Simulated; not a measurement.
Consider the substitution at a C–Si bond: `BN[SiH2]C=C` + `O[SiH2][SiH3]` → `C=CO[SiH2][SiH3]` + `BN[SiH3]`.

Computed with an electronic-structure code on PBE0-D4/def2-TZVP structures; ΔE is electronic, products minus reactants. CCSD(T)/CBS is the MP2 limit (def2-TZVPP, def2-QZVPP) plus CCSD(T) − MP2 in def2-TZVPP, frozen cores. Functionals use def2-TZVPP. B3LYP here is the variant with VWN-RPA as its local correlation; programs differ in this. One conformer a species, not always the lowest.

Problem. Is it downhill or uphill in electronic energy at CCSD(T)/CBS, and by how much? (Best estimate.)

Solution. The calculation gave: Uphill: ΔE = +71.7 kJ/mol.

Problem. What do these levels give: B97M-V, PBE0-D4, B3LYP-D4, r2SCANh-D4, B2PLYP, PBE-QIDH, BLYP, r2SCANh, LC-ωPBE, CCSD/def2-TZVPP, HF/CBS(def2), MP2/CBS(def2)? (Best estimate.)

Solution. Computed: B97M-V 62.9, PBE0-D4 63.2, B3LYP-D4 59.4, r2SCANh-D4 63.2, B2PLYP 63.9, PBE-QIDH 68.0, BLYP 56.3, r2SCANh 63.4, LC-ωPBE 63.4, CCSD/def2-TZVPP 67.7, HF/CBS(def2) 59.9, MP2/CBS(def2) 76.6 kJ/mol.

Problem. What do rigid-rotor, harmonic-oscillator terms from PBE0-D4/def2-TZVP frequencies (298.15 K, 1 bar) make of the CCSD(T)/CBS value? (Estimate.)

Solution. Computed: ΔZPE = -5.0 kJ/mol, ΔH = +66.6 kJ/mol, ΔS = 7 J/(mol·K), ΔG = +64.5 kJ/mol. Modes under 50 cm⁻¹ make the entropy rough.

Largest T1 diagnostic among the species: 0.013.

Leaving LDA and LC-ωPBE aside and taking each functional with its dispersion term where it has one, the values, not all of them listed here, spread over 11.3 kJ/mol, from BLYP-D4 to PBE-QIDH. LDA lies −6.6 kJ/mol from PBE without D4. At CCSD(T), def2-SVP lies −25.3 kJ/mol from the extrapolated value and def2-TZVPP −3.9 kJ/mol.

Wall-clock times of runs on species here (9 to 13 atoms): BLYP-D4/def2-TZVPP single point (4 runs), 0.9 to 3.6 s each; CCSD(T)/def2-SVP single point (4 runs), 0.65 to 9.5 s each; MP2/def2-QZVPP single point (4 runs), 6 to 43 s each; PBE0-D4/def2-TZVP vibrational analysis (4 runs), 32 s to 5 min each. They ran on 2 to 4 threads of various AMD EPYC and Arm Neoverse processors (where recorded). Some hosts were shared with other jobs. The program was a development build.
